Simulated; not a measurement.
Geometry (Å), basis 6-31G*:
```xyz
3

B      0.26588    -0.29169     0.52925
F      0.91071     0.07457    -0.64519
F     -1.05842     0.08748     0.35116
```

Output of a run of the program:

```
Functional definition: PBE0
integrals: 0.01 GiB planned
402 factors; their error is unknown
mean field: 0.09 GiB planned
mean field evaluation 1: about -6102.6484 eV, gradient 3.0e1 eV
mean field evaluation 2: about -6102.1196 eV, gradient 3.8e1 eV
mean field evaluation 4: about -6104.1471 eV, gradient 2.9e-1 eV
mean field evaluation 8: about -6104.1405 eV, gradient 6.6e-4 eV
mean field -6104.14052481 eV, -224.3230267516 hartree, gradient 1.2e-5 eV, S^2 0.000000; 0 other end points of the search recorded, 0 dependent functions left out
reference -6104.14053531 eV, -224.3230271376 hartree; 12, 12 occupied and 33, 33 virtual orbitals, 402 factors
Total energy: -6104.14053531 eV, -224.3230271376 hartree
```

**Question.** Write an input that produces this run.

**Answer.** Several could match; the one computed here: 
Input:
```yaml
crystal:
  periodic: [false, false, false]
  atoms:
    - {symbol: B, position_ang: [0.26587793, -0.29169300, 0.52924554]}
    - {symbol: F, position_ang: [0.91071220, 0.07456891, -0.64518997]}
    - {symbol: F, position_ang: [-1.05842216, 0.08748276, 0.35116467]}
basis:
  gaussian:
    orbitals: 6-31G*
hamiltonian:
  xc: {name: PBE0}
total_charge: -1
```
